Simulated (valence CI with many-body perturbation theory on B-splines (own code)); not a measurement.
# Forbidden lines of Rn³⁶⁺

Computed by relativistic CI+MBPT: four valence electrons over a frozen Dirac-Fock core [Kr] 4d10, radial functions for each j: 7 s, 7 p, 7 d, 7 f, 4 g, 2 h, with the one-electron correlation potential Σ1, the two-electron term Σ2, the three-electron term Σ3, Breit, model QED; selected CI, second order for the rest, scaled by the run's own slope (own B-spline code, finite nucleus).

The last digits are not significant, and no measured levels were compared; by estimate large intervals hold to a few tenths of a per cent, small ones and those within an open d or f shell to about a per cent. Excitations out of the core, of the other parity, are not computed and may begin above about 218 eV (a cautious bound); beyond it only levels of the ground parity were kept, without lifetimes.

Lines 1 to 50 of 120 in falling wavelength, among levels below 217.62 eV, chosen from the decays that carry over 1 % of a level's rate. Wavelengths and rates use the calculated energies. Electric multipoles are in the length gauge, E1 and E2 with the static RPA response of the core. Weak lines are less certain than strong ones. Lines between different terms over intervals too small for the method are left out, as are lines whose strength nearly cancels. Where a level lies close to another of its J and parity, the split of strength between their lines is uncertain.

Levels are named by their leading jj configuration (3d3/2^4 stands for four electrons in 3d with j = 3/2), which in mixed levels can hold well under half, so a name can repeat and another be missing. Letters in brackets count levels of one name in rising energy.

```
λ vac (nm)                      Upper                      Lower  Type   A (s⁻¹)  Branch %
      1313        (4f5/2^3 4f7/2) J=8        (4f5/2^3 4f7/2) J=7    M1  5.94e+00     100.0
     854.3    (4f5/2^3 4f7/2) J=2 [b]    (4f5/2^3 4f7/2) J=3 [a]    M1  1.53e+01       1.2
     836.8        (4f5/2^3 4f7/2) J=7    (4f5/2^3 4f7/2) J=6 [a]    M1  4.52e+01     100.0
     785.9  (4f5/2^2 4f7/2^2) J=0 [a]  (4f5/2^2 4f7/2^2) J=1 [a]    M1  6.82e+01       2.4
     725.1    (4f5/2^3 4f7/2) J=2 [a]    (4f5/2^3 4f7/2) J=1 [a]    M1  3.58e+01       1.4
     648.3    (4f5/2^3 4f7/2) J=3 [a]    (4f5/2^3 4f7/2) J=4 [a]    M1  7.51e+01       2.9
     453.3  (4f5/2^2 4f7/2^2) J=6 [b]  (4f5/2^2 4f7/2^2) J=5 [b]    M1  5.28e+01       1.2
     440.2    (4f5/2^3 4f7/2) J=2 [b]    (4f5/2^3 4f7/2) J=1 [a]    M1  5.15e+01       4.0
     400.8  (4f5/2^2 4f7/2^2) J=0 [a]    (4f5/2^3 4f7/2) J=1 [b]    M1  1.02e+02       3.6
     372.6  (4f5/2^2 4f7/2^2) J=5 [c]  (4f5/2^2 4f7/2^2) J=4 [a]    M1  5.26e+02       8.3
     361.8  (4f5/2^2 4f7/2^2) J=2 [c]    (4f5/2^3 4f7/2) J=1 [b]    M1  2.56e+02       2.0
     355.3    (4f5/2^3 4f7/2) J=6 [a]    (4f5/2^3 4f7/2) J=5 [a]    M1  9.28e+02     100.0
     345.5      (4f5/2^2 4f7/2^2) J=9  (4f5/2^2 4f7/2^2) J=8 [a]    M1  2.17e+02       3.8
     343.1    (4f5/2^3 4f7/2) J=4 [a]    (4f5/2^3 4f7/2) J=5 [a]    M1  2.06e+02       3.0
     338.1  (4f5/2^2 4f7/2^2) J=5 [a]    (4f5/2^3 4f7/2) J=4 [b]    M1  3.81e+02       4.6
     307.9  (4f5/2^2 4f7/2^2) J=5 [b]    (4f5/2^3 4f7/2) J=4 [b]    M1  3.24e+02       5.7
     298.3              (4f5/2^4) J=0    (4f5/2^3 4f7/2) J=1 [a]    M1  8.85e-01      20.9
     282.6    (4f5/2^3 4f7/2) J=4 [b]    (4f5/2^3 4f7/2) J=3 [b]    M1  9.81e+02      28.9
     274.1  (4f5/2^2 4f7/2^2) J=5 [a]  (4f5/2^2 4f7/2^2) J=6 [a]    M1  1.04e+02       1.3
     256.6  (4f5/2^2 4f7/2^2) J=8 [b]  (4f5/2^2 4f7/2^2) J=7 [a]    M1  5.94e+02      17.6
     253.9  (4f5/2^2 4f7/2^2) J=5 [b]  (4f5/2^2 4f7/2^2) J=6 [a]    M1  8.14e+01       1.4
     251.0  (4f5/2^2 4f7/2^2) J=3 [b]    (4f5/2^3 4f7/2) J=4 [b]    M1  1.92e+02       5.9
     240.3    (4f5/2^3 4f7/2) J=5 [b]    (4f5/2^3 4f7/2) J=4 [a]    M1  9.20e+02      38.5
     235.5    (4f5/2^3 4f7/2) J=4 [b]    (4f5/2^3 4f7/2) J=3 [a]    M1  6.51e+02      19.1
     235.4              (4f5/2^4) J=2              (4f5/2^4) J=4    E2  3.34e-02     100.0
     234.7    (4f5/2^3 4f7/2) J=5 [b]    (4f5/2^3 4f7/2) J=6 [a]    M1  2.00e+02       8.4
     234.3    (4f5/2^3 4f7/2) J=1 [a]              (4f5/2^4) J=2    M1  2.07e+03     100.0
     232.7    (4f5/2^3 4f7/2) J=4 [c]    (4f5/2^3 4f7/2) J=5 [b]    M1  2.49e+02       5.2
     228.2    (4f5/2^3 4f7/2) J=1 [b]              (4f5/2^4) J=0    M1  2.63e+03      72.9
     205.7  (4f5/2^2 4f7/2^2) J=4 [b]    (4f5/2^3 4f7/2) J=4 [b]    M1  4.73e+02       6.6
     205.1  (4f5/2^2 4f7/2^2) J=5 [b]    (4f5/2^3 4f7/2) J=5 [b]    M1  1.92e+03      34.0
     193.8    (4f5/2^3 4f7/2) J=5 [a]              (4f5/2^4) J=4    M1  6.15e+03     100.0
     193.2  (4f5/2^2 4f7/2^2) J=7 [a]        (4f5/2^3 4f7/2) J=7    M1  2.47e+03      31.4
     192.4  (4f5/2^2 4f7/2^2) J=6 [a]    (4f5/2^3 4f7/2) J=6 [a]    M1  1.29e+03       9.3
     186.9    (4f5/2^3 4f7/2) J=6 [b]    (4f5/2^3 4f7/2) J=5 [b]    M1  5.43e+02      33.2
     186.6  (4f5/2^2 4f7/2^2) J=8 [a]        (4f5/2^3 4f7/2) J=8    M1  3.87e+03      66.0
     186.3    (4f5/2^3 4f7/2) J=3 [a]              (4f5/2^4) J=2    M1  9.13e+02      35.4
     183.1    (4f5/2^3 4f7/2) J=1 [b]    (4f5/2^3 4f7/2) J=2 [b]    M1  2.84e+02       7.9
     177.1    (4f5/2^3 4f7/2) J=2 [a]              (4f5/2^4) J=2    M1  2.50e+03      98.5
     175.7  (4f5/2^2 4f7/2^2) J=2 [a]    (4f5/2^3 4f7/2) J=2 [b]    M1  9.41e+02       7.9
     173.8  (4f5/2^2 4f7/2^2) J=4 [a]    (4f5/2^3 4f7/2) J=3 [b]    M1  2.98e+03      19.4
     172.7    (4f5/2^3 4f7/2) J=4 [b]    (4f5/2^3 4f7/2) J=4 [a]    M1  9.31e+02      27.4
     169.3  (4f5/2^2 4f7/2^2) J=3 [a]    (4f5/2^3 4f7/2) J=2 [b]    M1  3.82e+02       3.3
     164.5    (4f5/2^3 4f7/2) J=3 [b]              (4f5/2^4) J=2    M1  5.77e+03      86.7
     163.4  (4f5/2^2 4f7/2^2) J=8 [a]        (4f5/2^3 4f7/2) J=7    M1  1.98e+03      33.8
     162.7  (4f5/2^2 4f7/2^2) J=6 [b]  (4f5/2^2 4f7/2^2) J=6 [a]    M1  6.41e+02      14.4
     162.5  (4f5/2^2 4f7/2^2) J=2 [a]    (4f5/2^3 4f7/2) J=3 [b]    M1  1.87e+03      15.8
     161.1    (4f5/2^3 4f7/2) J=4 [c]    (4f5/2^3 4f7/2) J=3 [b]    M1  4.59e+02       9.5
     157.5  (4f5/2^2 4f7/2^2) J=2 [b]    (4f5/2^3 4f7/2) J=2 [b]    M1  4.20e+03      46.9
     157.0  (4f5/2^2 4f7/2^2) J=7 [a]    (4f5/2^3 4f7/2) J=6 [a]    M1  5.38e+03      68.2
```

Run time: the run behind this took 3.6 min on one thread of Intel Xeon at 2.3 GHz. The host was shared with other jobs.
